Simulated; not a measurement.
One geometry of cis-Pt(CN)2(PF3)2 (P₂PtC₂N₂F₆), several levels of theory.

```yaml
crystal:
  periodic: [false, false, false]
  atoms:
    - {symbol: Pt, position_ang: [0.384494, 0.383710, -0.007052]}
    - {symbol: C, position_ang: [2.380652, 0.393747, 0.065575]}
    - {symbol: N, position_ang: [3.555187, 0.348091, 0.111908]}
    - {symbol: C, position_ang: [0.397425, 2.378173, -0.116497]}
    - {symbol: N, position_ang: [0.353158, 3.551759, -0.183586]}
    - {symbol: P, position_ang: [-1.877025, 0.596151, -0.100171]}
    - {symbol: F, position_ang: [-2.559344, 1.457698, 1.042038]}
    - {symbol: F, position_ang: [-2.781859, -0.714370, -0.041991]}
    - {symbol: F, position_ang: [-2.476505, 1.295088, -1.390772]}
    - {symbol: P, position_ang: [0.594442, -1.876195, 0.123413]}
    - {symbol: F, position_ang: [1.435477, -2.582074, -1.019797]}
    - {symbol: F, position_ang: [-0.719027, -2.778382, 0.103606]}
    - {symbol: F, position_ang: [1.312924, -2.453386, 1.413326]}
basis:
  gaussian: {orbitals: def2-SVP, initial_orbitals: start.molden}
hamiltonian: {xc: pbe0, dispersion: d4}
scf: {omitted_lower_state_checks: [starts]}
output: {orbitals: {seedname: orbitals}}
```

The file start.molden holds the orbitals of an earlier run on this structure, at another level or in another basis.

```sh
$ dft run in.yaml --threads 6 --pin off --events-out ev --progress --plain --max-ram 7833MiB
```

Shortened log:

```
Functional definition: PBE0
1976 factors; integrals over basis functions are off by at most 8.6e-4 eV
mean field evaluation 1: about -43133.3042 eV, gradient 2.4e1 eV
mean field evaluation 2: about -43133.9553 eV, gradient 5.6e-1 eV
mean field evaluation 4: about -43134.3899 eV, gradient 3.0e-3 eV
mean field -43134.38995957 eV, -1585.1595934747 hartree, gradient 4.4e-5 eV, S^2 0.000000; 0 other end points of the search recorded, 0 dependent functions left out
reference -43134.38999185 eV, -1585.1595946607 hartree; 64, 64 occupied and 144, 144 virtual orbitals, 1976 factors
Total energy: -43134.89404235 eV, -1585.1781181752 hartree
Checks for a lower state left out: starts
```

It took 7.5 s on 6 threads of Intel Xeon on a shared host.

First input, but with `correlation: {method: mp2}` and without the key `hamiltonian` (abridged; 9 s):

```
Functional definition: HF
mean field -43007.02201988 eV, -1580.4789080242 hartree, gradient 3.4e-6 eV, S^2 0.000000
20 core orbitals not correlated: weight in the atoms' cores, before any rotation towards them, 1.000 or more for the frozen orbitals, at most 0.000 for the correlated occupied ones
second order -63.42873763 eV of doubles, -0.00000000 eV of singles
Total energy: -43070.45075752 eV, -1582.8098711386 hartree
Checks for a lower state left out: starts
```

The first input with `gaussian: {orbitals: def2-TZVP, initial_orbitals: start.molden}`, `hamiltonian: {xc: lda}` (abridged; 7 s):

```
Functional definition: SPW92
mean field -42980.60686992 eV, -1579.5081691678 hartree, gradient 8.7e-5 eV, S^2 0.000000
Total energy: -42980.60690799 eV, -1579.5081705669 hartree
Checks for a lower state left out: starts
```

The first input with `gaussian: {orbitals: def2-TZVP, initial_orbitals: start.molden}`, `hamiltonian: {xc: {name: PBE-QIDH}}` and without the key `output` (abridged; 46 s):

```
Functional definition: PBE-QIDH
mean field -43126.54620585 eV, -1584.8713408421 hartree, gradient 3.7e-6 eV, S^2 0.000000
20 core orbitals not correlated: weight in the atoms' cores, before any rotation towards them, 1.000 or more for the frozen orbitals, at most 0.000 for the correlated occupied ones
second order -91.54831923 eV of doubles, -0.00000000 eV of singles
Total energy: -43157.06232501 eV, -1585.9927875367 hartree
Checks for a lower state left out: starts
```

First input, but with `hamiltonian: {xc: pbe, dispersion: d4}` (abridged; 4.2 s):

```
Functional definition: PBE
mean field -43135.22536800 eV, -1585.1902941681 hartree, gradient 4.1e-5 eV, S^2 0.000000
Total energy: -43135.80609924 eV, -1585.2116356476 hartree
Checks for a lower state left out: starts
```

First input, but with `gaussian: {orbitals: def2-TZVP, initial_orbitals: start.molden}`, `hamiltonian: {xc: r2scan, dispersion: d4}`, `output: {forces: true, orbitals: {seedname: orbitals}}` (abridged; 21 s):

```
Functional definition: r2SCAN
mean field -43188.87250208 eV, -1587.1617899824 hartree, gradient 1.0e-5 eV, S^2 0.000000
Total energy: -43189.02223636 eV, -1587.1672926154 hartree
Atom 0 force    -0.336138    -0.339472     0.002925 eV/Å
Atom 1 force     1.647046    -0.068488     0.067802 eV/Å
Atom 2 force    -1.847839     0.038238    -0.071555 eV/Å
Atom 3 force    -0.068811     1.645718    -0.095637 eV/Å
Atom 4 force     0.036662    -1.846353     0.104711 eV/Å
Atom 5 force    -1.617470     0.312972    -0.068693 eV/Å
Atom 6 force     0.713524    -0.953609    -1.260334 eV/Å
Atom 7 force     0.887175     1.385150    -0.068904 eV/Å
Atom 8 force     0.623350    -0.779990     1.424478 eV/Å
Atom 9 force     0.305755    -1.616362     0.093710 eV/Å
Atom 10 force    -0.931693     0.741929     1.263151 eV/Å
Atom 11 force     1.387574     0.882829     0.029044 eV/Å
Atom 12 force    -0.799137     0.597438    -1.420698 eV/Å
Dipole moment:    -1.169378    -1.167311     0.021282 e Å
Checks for a lower state left out: starts
```

As the first input, with `gaussian: {orbitals: def2-TZVP, initial_orbitals: start.molden}`, `hamiltonian: {xc: pbe, dispersion: d4}` (abridged; 11 s):

```
Functional definition: PBE
mean field -43169.75636403 eV, -1586.4592848662 hartree, gradient 8.0e-5 eV, S^2 0.000000
Total energy: -43170.33709133 eV, -1586.4806262008 hartree
Checks for a lower state left out: starts
```

Geometry: PBE-D4/def2-SVP.

In the def2 sets Pt takes a core potential; there is no spin–orbit coupling. Correlated methods freeze 20 core orbitals; core or outer-core shells of Pt are correlated, in sets that lack core-valence functions.
